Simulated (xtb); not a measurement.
xtb input:

```bash
xtb mol.xyz --gfn 2 --sp --chrg 0 --uhf 1
```
mol.xyz:
```
2

Cd    -0.00000000    -0.00000000    -0.31889748
F      0.00000000     0.00000000     1.70078657
```

What final total energy does it print?

-5.30928 Eh (GFN2-xTB).
